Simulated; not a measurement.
The gradient vanishes at this geometry of neopentasilane.

```xyz
17

Si    -0.4097    -0.8661    -2.1343
Si     0.0005     0.0021    -0.0003
Si    -0.0120     2.3404    -0.0913
Si    -1.6650    -0.7318     1.4706
Si     2.0871    -0.7411     0.7548
H     -1.7281    -0.3979    -2.6388
H     -0.4189    -2.3528    -2.0944
H      0.6451    -0.4247    -3.0854
H      0.2554     2.9120     1.2554
H     -1.3345     2.8327    -0.5606
H      1.0345     2.8281    -1.0289
H     -3.0025    -0.2738     1.0090
H     -1.6721    -2.2173     1.5425
H     -1.4250    -0.1930     2.8358
H      2.1126    -2.2265     0.8246
H      3.1628    -0.2920    -0.1688
H      2.3699    -0.1985     2.1103
```
Charge 0, spin multiplicity 1.

### Question
Minimum or saddle, according to r2SCAN/def2-TZVP, unrestricted?

### Answer
Minimum. Modes (cm⁻¹): 65, 77, 77, 85, 85, 85 (the lowest ones). No other multiplicity that converged ends lower. At this point <S²> = 0.00.
